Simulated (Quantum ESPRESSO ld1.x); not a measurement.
The numbers below are computed, except where a source is named.
Cf4+, configuration [Rn] 5f7 7s1 (not the ground configuration). Level of theory: Dirac Kohn-Sham, B86b exchange with PBE correlation, spin-unpolarised, spherical densities, point nucleus; open shells fill j = l - 1/2 first (ld1.x of Quantum ESPRESSO 7.5).

Radial electron density D(r) = 4 pi r^2 rho(r):

```
   r/bohr * D(r) (the largest magnitude, 193, reaches the edge; | marks zero)
0.0005121 |   *
0.0005962 |    *
0.0006996 |     *
0.0008145 |      *
0.0009482 |        *
 0.001104 |          *
 0.001295 |            *
 0.001508 |              *
 0.001756 |                 *
 0.002044 |                    *
 0.002398 |                       *
 0.002792 |                           *
  0.00325 |                               *
 0.003784 |                                  *
 0.004441 |                                      *
  0.00517 |                                         *
 0.006018 |                                           *
 0.007006 |                                            *
 0.008222 |                                            *
 0.009571 |                                           *
  0.01114 |                                          *
  0.01297 |                                        *
  0.01522 |                                      *
  0.01772 |                                      *
  0.02063 |                                        *
  0.02402 |                                            *
  0.02818 |                                                *
  0.03281 |                                                    *
   0.0382 |                                                      *
  0.04447 |                                                    *
  0.05218 |                                                *
  0.06075 |                                             *
  0.07072 |                                            *
  0.08233 |                                               *
  0.09662 |                                                    *
   0.1125 |                                                     *
   0.1309 |                                                *
   0.1524 |                                        *
   0.1789 |                                  *
   0.2083 |                                   *
   0.2424 |                                      *
   0.2822 |                                      *
   0.3312 |                                *
   0.3856 |                      *
   0.4489 |                *
   0.5226 |             *
   0.6133 |             *
   0.7139 |           *
   0.8311 |         *
   0.9676 |      *
    1.135 |    *
    1.322 |   *
    1.539 |  *
    1.791 | *
    2.102 |*
    2.447 *
    2.849 *
    3.317 *
    3.892 *
    4.531 *
    5.275 *
    6.141 *
    7.207 *
```

D(r) has 4 maxima, at r = 0.00771, 0.0382, 0.108, 0.263 bohr, and minima at 0.0165, 0.0674, 0.189 bohr, inside which lie 2.11, 10.81, 30.23 electrons.

Cost: the calculation behind this took 1 s of wall time on one thread (processor not recorded).
